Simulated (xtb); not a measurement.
xtb input:

```bash
xtb mol.xyz --gfn 2 --ohess tight --chrg -1 --uhf 0
```
mol.xyz:
```
17

C      2.78715267    -0.32099874     0.04729192
C      1.31639283    -0.73127243    -0.16810430
C      0.21673009    -0.01620354    -0.21178627
C      0.20326706     1.49049465    -0.14900202
C     -1.15331785    -0.63627284    -0.47409263
C     -2.00338827    -0.54134290     0.79504779
H      3.32828971    -0.45248927    -0.88475531
H      2.84030449     0.78043930     0.31577011
H      1.22892292    -1.80859982    -0.21031412
H     -0.39210956     1.92185481    -0.93215789
H      1.19614464     1.97474012    -0.24842008
H     -0.21511084     1.84653452     0.80239648
H     -1.65550059    -0.15379321    -1.29716956
H     -0.99338570    -1.71956304    -0.71416489
H     -2.24232896     0.49771682     1.03829818
H     -1.51227692    -1.00659167     1.68293609
H     -2.98705069    -1.09495026     0.62776224
```

### Question
What final total energy does it print?

### Answer
-18.55543 Eh (GFN2-xTB).
